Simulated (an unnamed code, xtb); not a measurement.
Final energies of C4H9Si (drawn as C=C[Si](C)C), multiplicity 2 in kcal/mol relative to the start "every atom displaced at random, sigma 0.30 A", each level at its own relaxed geometry (xtb for GFN2-xTB, else the unnamed code in def2-TZVP; the unnamed code runs unrestricted). A few starts can't show that the lowest structure is among them.

GFN2-xTB has no spin polarisation.

The structure taken as zero, at PBE0/def2-TZVP:

```xyz
14

C      2.2711    -0.6497    -0.1597
C      1.4570     0.4122    -0.1658
Si    -0.3534     0.3683    -0.5255
C     -1.3034     1.6115     0.5126
C     -1.0670    -1.3629    -0.4030
H      1.9012    -1.6583    -0.3213
H      3.3405    -0.5576     0.0073
H      1.9094     1.3911    -0.0050
H     -2.3437     1.6818     0.1875
H     -1.2967     1.3222     1.5689
H     -0.8585     2.6059     0.4322
H     -0.9650    -1.7540     0.6150
H     -0.5629    -2.0519    -1.0838
H     -2.1287    -1.3586    -0.6595
```
Charge 0, spin multiplicity 2.

| start | ends at PBE0 as | GFN2-xTB | PBE | PBE0 |
|---|---|---|---|---|
| every atom displaced at random, sigma 0.30 A | same bonds (C1) | 0.0 | 0.0 | 0.0 |
| positions of C2 and Si3 exchanged | lost C–C, C–H, Si–C, Si–C; formed C–Si, C–C, C–C, Si–H (bonds: 2 C–C, 8 C–H, 2 C–Si, 1 H–Si) (Cs) | 8.6 | 24.0 | (withheld) |

**Question.** Estimate the withheld PBE0 energies.

**Answer.** 
- positions of C2 and Si3 exchanged, PBE0: 25.2
